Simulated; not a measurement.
Start from `C[C@H]1C[C@@H]1Br` and change one atom or group to get `C[C@H]1C[C@@H]1C`.

PBE0-D4/def2-TZVP geometries, multiplicity 1.

Scalar relativity is left out up to krypton.

| property | `C[C@H]1C[C@@H]1Br` |
| --- | --- |
| LUMO energy (PBE0/def2-TZVPP) / eV | 0.18 |
| HOMO energy (PBE0/def2-TZVPP) / eV | -7.41 |
| size of the dipole moment (B3LYP/def2-TZVPP) / D | 2.11 |
| HOMO energy (PBE/def2-TZVPP) / eV | -6.16 |
| size of the dipole moment (ωB97M-V/def2-TZVPP) / D | 2.09 |
| HOMO energy (B3LYP/def2-TZVPP) / eV | -7.18 |

Q: What does the change do to each property? (Estimate.)

A: The calculation gave: 
```
                                          property  `C[C@H]1C[C@@H]1C`  shift
                LUMO energy (PBE0/def2-TZVPP) / eV                1.54   1.36
                HOMO energy (PBE0/def2-TZVPP) / eV               -7.60  -0.19
  size of the dipole moment (B3LYP/def2-TZVPP) / D                0.12  -1.99
                 HOMO energy (PBE/def2-TZVPP) / eV               -6.34  -0.18
size of the dipole moment (ωB97M-V/def2-TZVPP) / D                0.13  -1.96
               HOMO energy (B3LYP/def2-TZVPP) / eV               -7.40  -0.22
```

With PBE0 the HOMO falls by 0.19 eV and the LUMO rises by 1.36 eV, so the gap widens by about 1.55 eV. PBE moves the HOMO by -0.18 eV and ωB97M-V by -0.24 eV. Dipoles are sizes alone; their direction can turn.

B3LYP here is the variant with VWN-RPA as its local correlation; programs differ in this.

Spin–orbit coupling is left out; it splits and shifts lone-pair levels of the heavy atoms by tenths of an eV.

Positive LUMOs are unbound, so they and the gaps depend on the basis.

Wall times of runs on species here (12 to 15 atoms): PBE0-D4/def2-TZVPP single point (2 runs), 5.5 to 8 s each; wB97M-V/def2-TZVPP single point (2 runs), 21 to 22 s each; PBE0-D4/def2-TZVP relaxation (2 runs), 32 to 36 s each. They ran on 4 threads of Arm Neoverse N1 or Intel Xeon Platinum 8175M. The hosts were shared with other jobs. The program was a development build.
